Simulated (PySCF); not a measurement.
## Computed structure and properties of Dy(NC)3

System: Dy(NC)3 (singlet in the valence; each metal's 4f electrons, 9 of them, lie in its core potential, out of spins and levels); start: template (D3h). Method: PySCF 2.14.0, RKS PBE, Dy lcecp-1-SVP with ECP55, N def2-SVP, C def2-SVP; non-relativistic Hamiltonian with scalar-relativistic core potentials where named; density fitting; no spin-orbit coupling.

Input of the relaxation:

```python
mol = gto.M(atom='''
Dy    -0.00000     0.00000     0.00000
N      2.33196     0.00004    -0.00000
C      3.51201     0.00005    -0.00000
N     -1.16601     2.01952    -0.00000
C     -1.75605     3.04146    -0.00000
N     -1.16595    -2.01955     0.00000
C     -1.75596    -3.04152     0.00000''',
    basis={'Dy': 'lcecp-1-SVP', 'N': 'def2-SVP', 'C': 'def2-SVP'},
    ecp={'Dy': 'lcecp-1-SVP'},
    charge=0, spin=0)
mf = dft.RKS(mol, xc='PBE')
mf.grids.atom_grid = (50, 194)  # f atoms: unpruned, at least (60, 302)
mf = mf.density_fit()  # fitting sets: Dy AutoAux, N def2-universal-JKFIT, C def2-universal-JKFIT
mf.conv_tol = 1e-08; mf.max_cycle = 55
mf.kernel(dm0)  # dm0: converged density of the start geometry
# quasi-Newton relaxation in Cartesian coordinates to a largest gradient under 0.00045 Eh/bohr, steps kept in the point group
```

Run from Python with OMP_NUM_THREADS=2; the lines above give its settings. Where DIIS fails, smearing, a level shift and second-order steps follow.
It took 20 s on 2 threads of Arm Neoverse V2 (shared host), from the converged density of the start.

Course of the relaxation:

| step | energy above end (eV) | largest force component within the symmetry (eV/Å) |
| --- | --- | --- |
| 0 | 0.3829 | 3.558 |
| 1 | 0.1543 | 1.960 |
| 2 | 0.0158 | 0.679 |
| 3 | 0.0001 | 0.047 |
| 4 | 0.0000 | 0.003 |

Relaxed geometry (D3h):

```xyz
7

Dy    0.0000    0.0000    0.0000
N     2.2038    0.0000    0.0000
C     3.4037    0.0001    0.0000
N    -1.1019    1.9085    0.0000
C    -1.7019    2.9476    0.0000
N    -1.1019   -1.9086    0.0000
C    -1.7018   -2.9477    0.0000
```

```tsv
contact	Å
Dy1–N2 (NC)	2.204
Dy1–N4 (NC)	2.204
Dy1–N6 (NC)	2.204
```

On the finer grid (75, 302):

```json
{
  "HOMO": "-7.19 eV",
  "LUMO": "-4.35 eV",
  "Dipole about the centre of mass": "0.00 D",
  "Set of Mulliken populations of Dy1 outside the core potential": "s 2.27, p 6.30, d 1.19, f 0.05",
  "D3(BJ) dispersion energy (not in the energies)": "-0.181 eV"
}
```

| atom | Mulliken (e) | Löwdin (e) | spin (e) |
| --- | --- | --- | --- |
| Dy1 | 1.19 | 0.77 | 0.00 |
| N2 | -0.27 | -0.20 | 0.00 |
| C3 | -0.13 | -0.05 | 0.00 |
| N4 | -0.27 | -0.20 | 0.00 |
| C5 | -0.13 | -0.05 | 0.00 |
| N6 | -0.27 | -0.20 | 0.00 |
| C7 | -0.13 | -0.05 | 0.00 |

The 4f levels lie in the core potential and are missing. Their spin isn't counted.

On the grid (50, 194), as all that follows. Harmonic modes: 1 unstable but soft, so probably a saddle point, though modes this soft are near the noise (counted below −25 cm⁻¹); lowest -28 cm⁻¹ (negative: unstable), highest 2057 cm⁻¹, zero-point energy 0.512 eV.

Taking off one NC (charge -1, singlet; the rest: singlet) in vacuum, both parts rigid, costs 9.02 eV; the small basis without counterpoise inflates it. Most of it is the attraction of opposite charges; other ways to part are cheaper, and one spin state was tried for the rest.

Rigid scan of NC along the line from its metal:

```json
{"distance to N2 (Å)": "1.90", "energy (eV)": "0.942"}
{"distance to N2 (Å)": "2.00", "energy (eV)": "0.362"}
{"distance to N2 (Å)": "2.10", "energy (eV)": "0.078"}
{"distance to N2 (Å)": "2.20", "energy (eV)": "0.000"}
{"distance to N2 (Å)": "2.30", "energy (eV)": "0.060"}
{"distance to N2 (Å)": "2.40", "energy (eV)": "0.212"}
{"distance to N2 (Å)": "2.60", "energy (eV)": "0.665"}
{"distance to N2 (Å)": "2.90", "energy (eV)": "1.453"}
{"distance to N2 (Å)": "3.30", "energy (eV)": "2.383"}
{"distance to N2 (Å)": "3.80", "energy (eV)": "3.214"}
```

One start shape was tried, so this needn't be the lowest isomer.

An lcecp potential fixes the number of 4f electrons, so in runs with it no electron can move into or out of that shell.
